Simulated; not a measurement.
Molecular dynamics of C₃H₅NSi

input.yaml

```yaml
crystal:
  periodic: [false, false, false]
  atoms:
    - { symbol: Si, position_ang: [-0.579798, -1.374272, -0.718253] }
    - { symbol: C, position_ang: [0.08729, 0.244773, 0.213796] }
    - { symbol: C, position_ang: [1.3966, 0.615484, -0.059273] }
    - { symbol: "N", position_ang: [2.357412, 1.242744, -0.076506] }
    - { symbol: C, position_ang: [-0.417199, 1.161912, 1.08761] }
    - { symbol: H, position_ang: [-0.893456, -1.713029, -2.201363] }
    - { symbol: H, position_ang: [-1.582368, -2.094278, 0.20403] }
    - { symbol: H, position_ang: [0.673745, -1.814203, -0.260627] }
    - { symbol: H, position_ang: [0.094426, 2.114142, 1.404103] }
    - { symbol: H, position_ang: [-1.498329, 1.275718, 1.493071] }
basis:
  gaussian: { orbitals: def2-SVP }
hamiltonian:
  xc: hf
md:
  timestep: 1.0
  n_steps: 100
  ensemble: nve_milne
  temperature: 400.0
  initial_velocities: maxwell_boltzmann
  seed: 978774
scf:
  lower_state_search: "off"
```

Run as:

```bash
$ dft run input.yaml --threads 1 --pin off --max-ram 2048MiB --backend cpu --events-out ev --progress --plain --runs-dir out
```

It goes on from the last frame of an earlier run, with new velocities.

Output, in part (one step line in 2, the closing report, with atoms numbered from 0):

```
md step     0: t =     0.00 fs  T =   400.0 K  F+E_penalty+E_count = -12505.47040054 eV  E_kin = 0.413632 eV  conserved = -12505.05676854 eV  (24 SCF iters)
md step     2: t =     2.00 fs  T =   789.0 K  F+E_penalty+E_count = -12505.87447193 eV  E_kin = 0.815902 eV  conserved = -12505.05856988 eV  (29 SCF iters)
md step     4: t =     4.00 fs  T =  1077.4 K  F+E_penalty+E_count = -12506.17538648 eV  E_kin = 1.114069 eV  conserved = -12505.06131775 eV  (29 SCF iters)
md step     6: t =     6.00 fs  T =  1397.3 K  F+E_penalty+E_count = -12506.50510498 eV  E_kin = 1.444905 eV  conserved = -12505.06020016 eV  (28 SCF iters)
md step     8: t =     8.00 fs  T =  1526.8 K  F+E_penalty+E_count = -12506.63765259 eV  E_kin = 1.578880 eV  conserved = -12505.05877285 eV  (28 SCF iters)
md step    10: t =    10.00 fs  T =  1589.2 K  F+E_penalty+E_count = -12506.70307376 eV  E_kin = 1.643409 eV  conserved = -12505.05966458 eV  (27 SCF iters)
md step    12: t =    12.00 fs  T =  1704.1 K  F+E_penalty+E_count = -12506.82031002 eV  E_kin = 1.762181 eV  conserved = -12505.05812921 eV  (27 SCF iters)
md step    14: t =    14.00 fs  T =  1633.3 K  F+E_penalty+E_count = -12506.75118973 eV  E_kin = 1.688980 eV  conserved = -12505.06220986 eV  (29 SCF iters)
md step    16: t =    16.00 fs  T =  1708.3 K  F+E_penalty+E_count = -12506.82771107 eV  E_kin = 1.766470 eV  conserved = -12505.06124067 eV  (29 SCF iters)
md step    18: t =    18.00 fs  T =  1385.7 K  F+E_penalty+E_count = -12506.49092293 eV  E_kin = 1.432923 eV  conserved = -12505.05799985 eV  (29 SCF iters)
md step    20: t =    20.00 fs  T =   976.5 K  F+E_penalty+E_count = -12506.06981953 eV  E_kin = 1.009790 eV  conserved = -12505.06002965 eV  (28 SCF iters)
md step    22: t =    22.00 fs  T =  1015.7 K  F+E_penalty+E_count = -12506.10876685 eV  E_kin = 1.050330 eV  conserved = -12505.05843671 eV  (29 SCF iters)
md step    24: t =    24.00 fs  T =  1008.0 K  F+E_penalty+E_count = -12506.10345563 eV  E_kin = 1.042388 eV  conserved = -12505.06106802 eV  (29 SCF iters)
md step    26: t =    26.00 fs  T =  1233.6 K  F+E_penalty+E_count = -12506.33627247 eV  E_kin = 1.275607 eV  conserved = -12505.06066597 eV  (29 SCF iters)
md step    28: t =    28.00 fs  T =  1361.0 K  F+E_penalty+E_count = -12506.46677006 eV  E_kin = 1.407360 eV  conserved = -12505.05940980 eV  (28 SCF iters)
md step    30: t =    30.00 fs  T =  1402.5 K  F+E_penalty+E_count = -12506.50974635 eV  E_kin = 1.450270 eV  conserved = -12505.05947680 eV  (28 SCF iters)
md step    32: t =    32.00 fs  T =  1550.2 K  F+E_penalty+E_count = -12506.66189043 eV  E_kin = 1.603061 eV  conserved = -12505.05882962 eV  (27 SCF iters)
md step    34: t =    34.00 fs  T =  1339.9 K  F+E_penalty+E_count = -12506.44778458 eV  E_kin = 1.385558 eV  conserved = -12505.06222624 eV  (27 SCF iters)
md step    36: t =    36.00 fs  T =  1293.0 K  F+E_penalty+E_count = -12506.39985978 eV  E_kin = 1.337045 eV  conserved = -12505.06281478 eV  (28 SCF iters)
md step    38: t =    38.00 fs  T =  1153.5 K  F+E_penalty+E_count = -12506.24960341 eV  E_kin = 1.192809 eV  conserved = -12505.05679465 eV  (29 SCF iters)
md step    40: t =    40.00 fs  T =   825.5 K  F+E_penalty+E_count = -12505.91236689 eV  E_kin = 0.853601 eV  conserved = -12505.05876631 eV  (29 SCF iters)
md step    42: t =    42.00 fs  T =   818.6 K  F+E_penalty+E_count = -12505.90590012 eV  E_kin = 0.846479 eV  conserved = -12505.05942141 eV  (29 SCF iters)
md step    44: t =    44.00 fs  T =   651.1 K  F+E_penalty+E_count = -12505.73641536 eV  E_kin = 0.673336 eV  conserved = -12505.06307961 eV  (29 SCF iters)
md step    46: t =    46.00 fs  T =   733.5 K  F+E_penalty+E_count = -12505.82061506 eV  E_kin = 0.758455 eV  conserved = -12505.06216051 eV  (29 SCF iters)
md step    48: t =    48.00 fs  T =   988.4 K  F+E_penalty+E_count = -12506.08112247 eV  E_kin = 1.022058 eV  conserved = -12505.05906479 eV  (29 SCF iters)
md step    50: t =    50.00 fs  T =  1060.2 K  F+E_penalty+E_count = -12506.15449857 eV  E_kin = 1.096348 eV  conserved = -12505.05815013 eV  (29 SCF iters)
md step    52: t =    52.00 fs  T =  1328.3 K  F+E_penalty+E_count = -12506.43345425 eV  E_kin = 1.373603 eV  conserved = -12505.05985096 eV  (29 SCF iters)
md step    54: t =    54.00 fs  T =  1421.6 K  F+E_penalty+E_count = -12506.53042147 eV  E_kin = 1.470077 eV  conserved = -12505.06034482 eV  (28 SCF iters)
md step    56: t =    56.00 fs  T =  1501.3 K  F+E_penalty+E_count = -12506.61341382 eV  E_kin = 1.552433 eV  conserved = -12505.06098109 eV  (29 SCF iters)
md step    58: t =    58.00 fs  T =  1638.4 K  F+E_penalty+E_count = -12506.75246714 eV  E_kin = 1.694224 eV  conserved = -12505.05824347 eV  (28 SCF iters)
md step    60: t =    60.00 fs  T =  1413.9 K  F+E_penalty+E_count = -12506.52222107 eV  E_kin = 1.462099 eV  conserved = -12505.06012200 eV  (29 SCF iters)
md step    62: t =    62.00 fs  T =  1381.2 K  F+E_penalty+E_count = -12506.49071962 eV  E_kin = 1.428282 eV  conserved = -12505.06243748 eV  (29 SCF iters)
md step    64: t =    64.00 fs  T =  1250.6 K  F+E_penalty+E_count = -12506.35255744 eV  E_kin = 1.293186 eV  conserved = -12505.05937137 eV  (29 SCF iters)
md step    66: t =    66.00 fs  T =  1015.1 K  F+E_penalty+E_count = -12506.11053575 eV  E_kin = 1.049646 eV  conserved = -12505.06088982 eV  (29 SCF iters)
md step    68: t =    68.00 fs  T =  1279.4 K  F+E_penalty+E_count = -12506.38347813 eV  E_kin = 1.323047 eV  conserved = -12505.06043162 eV  (29 SCF iters)
md step    70: t =    70.00 fs  T =  1324.3 K  F+E_penalty+E_count = -12506.42792510 eV  E_kin = 1.369464 eV  conserved = -12505.05846158 eV  (29 SCF iters)
md step    72: t =    72.00 fs  T =  1413.7 K  F+E_penalty+E_count = -12506.52261557 eV  E_kin = 1.461835 eV  conserved = -12505.06078027 eV  (29 SCF iters)
md step    74: t =    74.00 fs  T =  1556.0 K  F+E_penalty+E_count = -12506.66676436 eV  E_kin = 1.608982 eV  conserved = -12505.05778222 eV  (28 SCF iters)
md step    76: t =    76.00 fs  T =  1414.7 K  F+E_penalty+E_count = -12506.52411365 eV  E_kin = 1.462957 eV  conserved = -12505.06115711 eV  (29 SCF iters)
md step    78: t =    78.00 fs  T =  1521.0 K  F+E_penalty+E_count = -12506.63399861 eV  E_kin = 1.572863 eV  conserved = -12505.06113536 eV  (28 SCF iters)
md step    80: t =    80.00 fs  T =  1370.6 K  F+E_penalty+E_count = -12506.47999888 eV  E_kin = 1.417351 eV  conserved = -12505.06264784 eV  (28 SCF iters)
md step    82: t =    82.00 fs  T =  1249.3 K  F+E_penalty+E_count = -12506.35001882 eV  E_kin = 1.291851 eV  conserved = -12505.05816816 eV  (29 SCF iters)
md step    84: t =    84.00 fs  T =  1181.6 K  F+E_penalty+E_count = -12506.27950280 eV  E_kin = 1.221901 eV  conserved = -12505.05760135 eV  (29 SCF iters)
md step    86: t =    86.00 fs  T =   770.0 K  F+E_penalty+E_count = -12505.85706125 eV  E_kin = 0.796223 eV  conserved = -12505.06083792 eV  (29 SCF iters)
md step    88: t =    88.00 fs  T =   625.8 K  F+E_penalty+E_count = -12505.70689105 eV  E_kin = 0.647176 eV  conserved = -12505.05971520 eV  (29 SCF iters)
md step    90: t =    90.00 fs  T =   614.3 K  F+E_penalty+E_count = -12505.69325822 eV  E_kin = 0.635286 eV  conserved = -12505.05797212 eV  (29 SCF iters)
md step    92: t =    92.00 fs  T =   770.9 K  F+E_penalty+E_count = -12505.85505653 eV  E_kin = 0.797130 eV  conserved = -12505.05792631 eV  (29 SCF iters)
md step    94: t =    94.00 fs  T =  1117.1 K  F+E_penalty+E_count = -12506.21373353 eV  E_kin = 1.155150 eV  conserved = -12505.05858346 eV  (28 SCF iters)
md step    96: t =    96.00 fs  T =  1122.5 K  F+E_penalty+E_count = -12506.22499049 eV  E_kin = 1.160747 eV  conserved = -12505.06424352 eV  (28 SCF iters)
md step    98: t =    98.00 fs  T =  1158.8 K  F+E_penalty+E_count = -12506.25549496 eV  E_kin = 1.198274 eV  conserved = -12505.05722105 eV  (28 SCF iters)
md step   100: t =   100.00 fs  T =  1233.7 K  F+E_penalty+E_count = -12506.33576459 eV  E_kin = 1.275739 eV  conserved = -12505.06002574 eV  (28 SCF iters)
Total energy: -12506.33576459 eV, -459.5993622497 hartree
Atom 0 at    -0.387154    -1.371068    -0.676038 Å, force    -0.457624     1.196352     0.114832 eV/Å
Atom 1 at    -0.098860     0.393055     0.282782 Å, force     0.599941    -1.222688    -0.468880 eV/Å
Atom 2 at     1.284321     0.681579    -0.035343 Å, force    -1.715638     0.171541     0.284869 eV/Å
Atom 3 at     2.360781     0.936716    -0.221317 Å, force     2.151404     0.404478    -0.494222 eV/Å
Atom 4 at    -0.639660     1.289283     1.117694 Å, force    -0.341978    -2.106940     0.186862 eV/Å
Atom 5 at    -0.859431    -0.927116    -2.060352 Å, force    -0.435603    -0.611370     0.920297 eV/Å
Atom 6 at    -0.994370    -2.602173     0.035671 Å, force    -0.031764     1.312940    -0.563004 eV/Å
Atom 7 at     0.995373    -1.668259    -0.942258 Å, force     0.703185    -0.536218     0.056066 eV/Å
Atom 8 at     0.075585     2.081447     1.423495 Å, force    -1.614999    -0.153431     0.249213 eV/Å
Atom 9 at    -1.630659     0.975547     1.553105 Å, force     1.143078     1.545336    -0.286033 eV/Å
Dipole moment:    -0.865473    -0.255990     0.251754 e Å
```

All steps were run. The conserved energy stayed within 0.8 meV per atom of its start (net change -0.33 meV per atom), so the integration is sound. The system heated up, since it started high on the potential surface and ran downhill. A run of 0.1 ps of so small a system gives no equilibrium averages.

The same pairs are bonded in the first frame and the last. Pairs count as bonded within 1.25 times the sum of covalent radii (0.12 Å more for H–H).

Last frame:

```xyz
10
Properties=species:S:1:pos:R:3
Si -0.387 -1.371 -0.676
C -0.099 0.393 0.283
C 1.284 0.682 -0.035
N 2.361 0.937 -0.221
C -0.640 1.289 1.118
H -0.859 -0.927 -2.060
H -0.994 -2.602 0.036
H 0.995 -1.668 -0.942
H 0.076 2.081 1.423
H -1.631 0.976 1.553
```

The run took 2.7 min on 1 CPU thread of a shared host.
